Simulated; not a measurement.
Values are calculated unless marked as measured or tabulated.
Exchange energies: the exact (Fock) value of the Kohn-Sham orbitals and density-functional approximations, as 100 (|E| - |E exact|)/|E exact|, negative where the magnitude is too small. Species: Ra2+ [Rn]; Si12+ [He]; Hs+ [Rn] 5f14 6d5 7s2. Level of theory: non-relativistic Kohn-Sham, exchange-only B88, spin-polarised, spherical densities, point nucleus (a radial shooting solver on a logarithmic mesh with Libxc functionals). Every spin shell is full or empty, so the densities are truly spherical. Functionals are evaluated on that one density, not self-consistently.

functional           Ra2+     Si12+       Hs+
exact (hartree)  -401.072  -8.51801  -561.065
LDA                 -3.69    -14.17     -3.32
B88                 +0.02     -0.76     +0.04
PBEsol              -1.78     -6.24     -1.60
PW91                0.00     -1.67     +0.02
WC                  -0.64     -3.94     -0.56
AM05                -3.51    -10.96     -3.17
G96                 +0.43     -0.32     +0.47
APBE                +0.18     -0.43     +0.18
revTPSS             -0.94     +0.05     -0.89
TASK                -1.78     +0.06     -1.62

Time and hardware: 3 timed runs behind this needed 0.06 to 0.38 s of wall time each, on one thread (processor not recorded).
